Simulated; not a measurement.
A nudged elastic band was laid between two geometries of C4H13NSi (19 atoms, charge 0, multiplicity 1).

The calculation used an electronic-structure code, RKS PBE-D4/6-31G.

```yaml
movable_images: 7
climbing_image: yes
spring: 5.0 eV/Å²
optimiser: quadratic models (default)
start_path: IDPP
force_threshold: 0.05 eV/Å
iteration_limit: 41
end_points: relaxed
```

Initial state:

```xyz
19
Properties=species:S:1:pos:R:3
C 1.836 0.390 -0.111
C 0.758 -0.572 0.409
N 1.386 -1.868 0.704
C -0.366 -0.809 -0.624
C -1.146 0.455 -1.045
Si -1.978 1.425 0.408
H 2.271 -0.006 -1.045
H 1.421 1.394 -0.300
H 2.650 0.502 0.628
H 0.290 -0.102 1.314
H 2.204 -1.809 1.313
H 0.732 -2.589 1.019
H -1.078 -1.546 -0.199
H 0.095 -1.287 -1.510
H -1.952 0.174 -1.748
H -0.489 1.155 -1.594
H -0.987 2.252 1.204
H -3.032 2.374 -0.131
H -2.658 0.462 1.365
```

Final state:

```xyz
19
Properties=species:S:1:pos:R:3
C 1.868 -0.014 0.213
C 0.549 -0.777 0.406
N 0.851 -2.208 0.557
C -0.405 -0.613 -0.797
C -0.837 0.837 -1.099
Si -1.699 1.756 0.370
H 2.370 -0.362 -0.706
H 1.697 1.073 0.145
H 2.550 -0.189 1.065
H 0.035 -0.346 1.305
H 1.549 -2.415 1.274
H 0.025 -2.803 0.649
H -1.310 -1.227 -0.608
H 0.098 -1.054 -1.680
H -1.551 0.841 -1.944
H 0.028 1.444 -1.423
H -2.437 2.981 -0.138
H -2.710 0.845 1.043
H -0.716 2.224 1.426
```

(1) Which bonds break or form, and what moves?

(2) Give the energies along the band, and the barrier.

(3) What is the geometry of the highest image?

(4) What are the harmonic wavenumbers there?

The band took 12 iterations and about 8 core-minutes.

## Answers

(1) No bond is made or broken. The dihedral C4–C5–Si6–H19 goes from -44 to 77°. The two ends are copies of one structure, up to a mirror image or an exchange of like atoms.

(2) The forces met the threshold. The highest image is number 4 of 0 to 8, 1.3 kcal/mol above the ends, which have the same energy within 2 meV. A vibrational analysis at the climbing image gives one clearly imaginary mode, 95i cm⁻¹: a first-order saddle point. Limits of this set-up: no polarisation functions.

```json
{"image": "0", "path coordinate (Å)": "0.00", "energy (kcal/mol)": "0.0", "dihedral C4–C5–Si6–H19 (°)": "-44"}
{"image": "1", "path coordinate (Å)": "0.64", "energy (kcal/mol)": "0.2", "dihedral C4–C5–Si6–H19 (°)": "-32"}
{"image": "2", "path coordinate (Å)": "1.28", "energy (kcal/mol)": "0.7", "dihedral C4–C5–Si6–H19 (°)": "-18"}
{"image": "3", "path coordinate (Å)": "1.92", "energy (kcal/mol)": "1.2", "dihedral C4–C5–Si6–H19 (°)": "-1"}
{"image": "4", "path coordinate (Å)": "2.56", "energy (kcal/mol)": "1.3", "dihedral C4–C5–Si6–H19 (°)": "15"}
{"image": "5", "path coordinate (Å)": "3.36", "energy (kcal/mol)": "1.1", "dihedral C4–C5–Si6–H19 (°)": "35"}
{"image": "6", "path coordinate (Å)": "4.17", "energy (kcal/mol)": "0.7", "dihedral C4–C5–Si6–H19 (°)": "53"}
{"image": "7", "path coordinate (Å)": "4.98", "energy (kcal/mol)": "0.3", "dihedral C4–C5–Si6–H19 (°)": "66"}
{"image": "8", "path coordinate (Å)": "5.79", "energy (kcal/mol)": "0.0", "dihedral C4–C5–Si6–H19 (°)": "77"}
```

(3) 
```xyz
19
Properties=species:S:1:pos:R:3:forces:R:3
C 2.044 -0.104 -0.022 0.00 0.00 0.01
C 0.682 -0.691 0.382 0.00 0.01 0.00
N 0.858 -2.124 0.659 0.00 0.00 0.00
C -0.371 -0.543 -0.740 -0.01 0.00 0.00
C -0.840 0.909 -0.982 0.00 0.00 0.00
Si -1.992 1.624 0.406 0.00 0.00 0.01
H 2.428 -0.634 -0.910 0.00 0.00 0.00
H 1.970 0.973 -0.246 0.00 0.00 0.00
H 2.779 -0.221 0.796 0.00 0.00 0.00
H 0.314 -0.117 1.271 0.00 0.00 0.00
H 1.629 -2.336 1.296 0.00 0.00 0.00
H -0.001 -2.607 0.931 0.00 0.00 0.00
H -1.244 -1.180 -0.491 0.00 0.00 0.00
H 0.065 -0.967 -1.665 0.00 0.00 0.00
H -1.402 0.968 -1.931 0.00 0.00 0.00
H 0.030 1.580 -1.097 0.00 0.00 0.00
H -1.610 3.041 0.790 0.00 0.00 0.00
H -3.439 1.648 -0.053 0.00 0.00 0.00
H -1.939 0.776 1.663 0.00 0.00 0.00
```

(4) 95i, 49, 118, 210, 238, 272, 294, 386, 417, 474, 519, 588, 612, 647, 760, 863, 873, 896, 898, 905, 964, 997, 1036, 1090, 1111, 1175, 1217, 1248, 1283, 1323, 1370, 1388, 1400, 1465, 1484, 1489, 1504, 1657, 2089, 2110, 2114, 2819, 2953, 2979, 2996, 3013, 3051, 3058, 3081, 3433, 3555 cm⁻¹.

The run took 8.5 min on 1 thread of Arm Neoverse V1 (shared host), peak memory 0.16 GiB.
